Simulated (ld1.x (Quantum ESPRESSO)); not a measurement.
phosphorus (P): TM pseudisation with PW91, non-relativistic reference atom.

ld1.x (Quantum ESPRESSO) 7.5 was run on this input:

```
&input
   title='P', zed=15., rel=0, dft='PW91', iswitch=3,
   config='[Ne] 3s2 3p1 3d-2',
   nld=3, rlderiv=1.80, eminld=-4.0, emaxld=5.0, deld=0.02
 /
 &inputp
   pseudotype=2, tm=.true., lloc=2,
   nlcc=.false.,
   file_pseudopw='P.UPF', file_wfcaegen='ae.wfc', file_wfcncgen='nc.wfc', file_beta='beta', file_chi='chi'
 /
3
3S  1  0   2.00   0.00  1.60  1.60  0.0
3P  2  1   1.00   0.00  1.45  1.45  0.0
3D  3  2  -2.00   0.15  1.65  1.65  0.0
 &test
   configts(1)='3s2 3p1'
 /
```

Command:

```bash
ld1.x < P.in > P.out
```

Output (shortened: banner, matrices, multipoles, cross overlaps and the repeated all-electron block are left out):

```
Program LD1 v.7.5
     --------------------------- All-electron run ----------------------------

     P

     atomic number is 15.00
     dft =PW91   lsd =0 sic =0 latt =0  beta=0.20 tr2=1.0E-14
     Exchange-correlation= PW91
                           (   1   4   2   2   0   0   0)
     mesh =1147 r(mesh) = 101.18493 a.u. xmin = -7.00 dx = 0.01250
     1 Ry =  13.60569312 eV

     n l     nl                  e(Ry)          e(Ha)          e(eV)
     1 0     1S 1( 2.00)      -154.5617       -77.2809     -2102.9192
     2 0     2S 1( 2.00)       -14.4563        -7.2281      -196.6878
     2 1     2P 1( 6.00)       -10.9007        -5.4504      -148.3122
     3 0     3S 1( 2.00)        -2.4939        -1.2470       -33.9318
     3 1     3P 1( 1.00)        -1.7900        -0.8950       -24.3548

     final scf error:  7.1E-15 reached in  24 iterations

     Etot =    -680.255398 Ry,    -340.127699 Ha,   -9255.346185 eV

     Ekin =     679.371864 Ry,     339.685932 Ha,    9243.325101 eV
     Encl =   -1597.806081 Ry,    -798.903040 Ha,  -21739.259207 eV
     Eh   =     283.113262 Ry,     141.556631 Ha,    3851.952167 eV
     Exc  =     -44.934443 Ry,     -22.467222 Ha,    -611.364246 eV

     normalization and overlap integrals

     s(1S/1S) =  1.000000  <r> =   0.1040  <r2> =    0.0145  r(max) =   0.0684
     s(2S/2S) =  1.000000  <r> =   0.5211  <r2> =    0.3237  r(max) =   0.4187
     s(2P/2P) =  1.000000  <r> =   0.4846  <r2> =    0.2946  r(max) =   0.3559
     s(3S/3S) =  1.000000  <r> =   1.7462  <r2> =    3.4970  r(max) =   1.5173
     s(3P/3P) =  1.000000  <r> =   1.9712  <r2> =    4.5164  r(max) =   1.6769

     ------------------------ End of All-electron run ------------------------

     --------------------- Generating NC pseudopotential ---------------------

      Generating local pot.: lloc=2, matching radius rcloc =   1.6500

      Wfc   3S  rcut= 1.595  Using Troullier-Martins method

      Wfc   3P  rcut= 1.443  Using Troullier-Martins method

     ------------------- End of pseudopotential generation -------------------

     Computing logarithmic derivative in   1.79628
     Message from routine run_pseudo:
     Warning: convergence not achieved
     Computing logarithmic derivative in   1.79628
     Computing the partial wave expansion
     R is outside the sphere for l=    0 j= 0.00
     R is outside the sphere for l=    1 j= 0.00
       no projector for channel:   2

     ---------------------- Testing the pseudopotential ----------------------

     P

     atomic number is 15.00   valence charge is  5.00
     dft =PW91   lsd =0 sic =0 latt =0  beta=0.20 tr2=1.0E-14
     mesh =1147 r(mesh) = 101.18493 xmin = -7.00 dx = 0.01250

     n l     nl             e AE (Ry)        e PS (Ry)    De AE-PS (Ry)
     1 0     3S   1( 2.00)       -2.49394       -2.49394        0.00000
     2 1     3P   1( 1.00)       -1.79005       -1.79005       -0.00000

     eps = 7.9E-12  iter =201

     Etot =    -680.255398 Ry,    -340.127699 Ha,   -9255.346185 eV
     Etotps =   -10.684003 Ry,      -5.342001 Ha,    -145.363263 eV

     Ekin =       3.074722 Ry,       1.537361 Ha,      41.833729 eV
     Encl =     -19.286726 Ry,      -9.643363 Ha,    -262.409269 eV
     Ehrt =       4.431712 Ry,       2.215856 Ha,      60.296508 eV
     Ecxc =      -1.816555 Ry,      -0.908278 Ha,     -24.715493 eV
     Epseu=       2.912844 Ry,       1.456422 Ha,      39.631262 eV

     ---------------------- End of pseudopotential test ----------------------
```

Generation and configuration tests took about 2.4 s on one core of a shared server CPU.
